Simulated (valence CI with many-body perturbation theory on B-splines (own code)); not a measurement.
# No XXII: calculated level list

Calculated by valence CI with perturbative core correlation (CI+MBPT): three valence electrons over a frozen Dirac-Fock core [Xe] 4f14 5d10, a basis of 7 s, 7 p, 7 d, 7 f, 4 g, 2 h functions for each j, with the one-electron correlation potential Σ1, the two-electron term Σ2, the three-electron term Σ3, Breit, model QED; selected CI, second order for the rest, scaled by the run's own slope (own B-spline code, finite nucleus).

No measured spectrum was set against this ion. As an estimate, terms of the open shell hold to a few per cent of their energy, and close levels can change places; configurations with another count of f electrons can be misplaced by thousands of cm⁻¹. Excitations out of the core, of the other parity, are not computed and may begin above about 123 eV (a cautious bound); beyond it only levels of the ground parity were kept, without lifetimes.

Levels 181 to 199 of 199, with energies above the lowest level, (5f5/2 6s^2) J=5/2. "Leading %" is the weight of the configuration and term that name the level; weights of strongly mixed levels are sums over their largest components and can fall short. In the jj column 3d3/2^4 stands for four electrons in 3d with j = 3/2.

```csv
No.,Configuration,Term,J,E (cm⁻¹),Leading %,Second component,g,Leading jj
181,5f 6p2,2F°,7/2,925410,70,10 % 5f 6p2 4F°,1.116,5f7/2 6p1/2 6p3/2 (94 %)
182,5f 6p2,2G°,9/2,927230,68,12 % 5f 6p2 2H°,1.109,5f7/2 6p1/2 6p3/2 (92 %)
183,5f 6p2,2H°,11/2,930080,60,36 % 5f 6p2 4G°,1.155,5f7/2 6p1/2 6p3/2 (96 %)
184,6s2 6d,2D,3/2,937690,96,,0.812,6s^2 6d3/2 (96 %)
185,5f 6p2,2P°,3/2,939490,51,35 % 5f 6p2 2D°,1.111,5f7/2 6p1/2 6p3/2 (95 %)
186,5f 6p2,2F°,5/2,940700,49,28 % 5f 6p2 2D°,0.987,5f7/2 6p1/2 6p3/2 (97 %)
187,5f 6s 6d,4H°,7/2,1030400,80,14 % 5f 6s 6d 2G°,0.715,5f5/2 6s 6d3/2 (99 %)
188,5f 6s 6d,4G°,5/2,1030900,70,14 % 5f 6s 6d 2F°,0.693,5f5/2 6s 6d3/2 (97 %)
189,5f 6s 6d,4F°,3/2,1031800,68,25 % 5f 6s 6d 2D°,0.556,5f5/2 6s 6d3/2 (96 %)
190,5f 6s 6d,4F°,5/2,1038600,33,27 % 5f 6s 6d 2D°,1.032,5f5/2 6s 6d3/2 (92 %)
191,5f 6s 6d,4H°,9/2,1040300,50,22 % 5f 6s 6d 2G°,1.001,5f5/2 6s 6d3/2 (90 %)
192,5f 6s 6d,4G°,7/2,1040400,51,18 % 5f 6s 6d 2G°,1.011,5f5/2 6s 6d3/2 (88 %)
193,5f 6s 6d,4D°,1/2,1049900,66,26 % 5f 6s 6d 2P°,0.337,5f5/2 6s 6d3/2 (90 %)
194,5f 6s 6d,4D°,3/2,1052300,38,27 % 5f 6s 6d 2P°,1.276,5f5/2 6s 6d3/2 (90 %)
195,5f 6s 6d,4G°,9/2,1062400,38,25 % 5f 6s 6d 4F°,1.168,5f7/2 6s 6d3/2 (96 %)
196,5f 6s 6d,4F°,7/2,1062700,38,18 % 5f 6s 6d 4D°,1.145,5f7/2 6s 6d3/2 (92 %)
197,5f 6s 6d,4D°,5/2,1070200,27,24 % 5f 6s 6d 4P°,1.249,5f7/2 6s 6d3/2 (95 %)
198,5f 6s 6d,2G°,7/2,1072800,40,15 % 5f 6s 6d 4D°,1.066,5f7/2 6s 6d3/2 (89 %)
199,5f 6s 6d,4H°,11/2,1073900,64,19 % 5f 6s 6d 2H°,1.145,5f7/2 6s 6d3/2 (85 %)
```

Timing: the run behind this took 2.7 min of wall time on one thread of Intel Xeon at 2.3 GHz. The host was shared with other jobs, which can slow a run.
